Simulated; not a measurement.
All-electron atom: Rb V in [Ar] 3d10 4s2 4p3 (the NIST ground configuration). Method: non-relativistic Kohn-Sham, BLYP, spin-unpolarised, spherical densities, point nucleus; relativity is left out, which matters for an element this heavy; computed with a radial shooting solver on a logarithmic mesh with Libxc functionals.

Normalised radial functions P(r) = r R(r), r in bohr:

r	3d	4s
0.001547	0.0000	0.0324
0.002015	0.0000	0.0414
0.002603	0.0000	0.0523
0.003389	0.0000	0.0661
0.004378	0.0001	0.0822
0.005701	0.0002	0.1016
0.007423	0.0003	0.1236
0.009589	0.0007	0.1462
0.01249	0.0016	0.1686
0.01613	0.0032	0.1856
0.021	0.0067	0.1922
0.02713	0.0134	0.1800
0.03533	0.0269	0.1388
0.04563	0.0515	0.0640
0.05942	0.0976	-0.0489
0.07676	0.1743	-0.1777
0.09995	0.3015	-0.2911
0.1291	0.4836	-0.3252
0.1681	0.7310	-0.2248
0.2189	1.0101	0.0221
0.2828	1.2502	0.3190
0.3682	1.3818	0.5113
0.4756	1.3333	0.4253
0.6193	1.1028	0.0274
0.8	0.7760	-0.4960
1.042	0.4407	-0.9010
1.346	0.2003	-0.9695
1.752	0.0646	-0.7216
2.263	0.0145	-0.3792
2.947	0.0018	-0.1292
3.807	0.0001	-0.0277
4.957	0.0000	-0.0029

3d: eigenvalue -158.16 eV, 0 radial nodes, <r> = 0.521 bohr, 90 % of the charge inside 0.847 bohr. 4s: eigenvalue -76.845 eV, 3 radial nodes at r = 0.0535, 0.215, 0.628 bohr, <r> = 1.38 bohr, 90 % of the charge inside 2.01 bohr.

Time and hardware: the calculation behind this took 0.11 s of wall time on one thread (processor not recorded).
